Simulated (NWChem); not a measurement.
```csv
,SMILES,formula,geometry optimised at
A,N#CC1=CCC1,C5H5N,PBE0/def2-SVP
B,[F][Cd][SiH3],CdSiH3F,PBE0/def2-SVP
C,[SiH3][Se]Cl,SiH3SeCl,PBE0/def2-SVP
D,O[SiH2]S,SiH4SO,PBE0/def2-SVP
```

Q: Rank by dipole moment, lowest first, as NWChem gives it at B3LYP/def2-SVP; def2 core potentials past Kr. Flexible species stand in one conformer each, which need not be the lowest.

A: D (0.85 D), C (1.70 D), B (2.56 D), A (4.22 D)
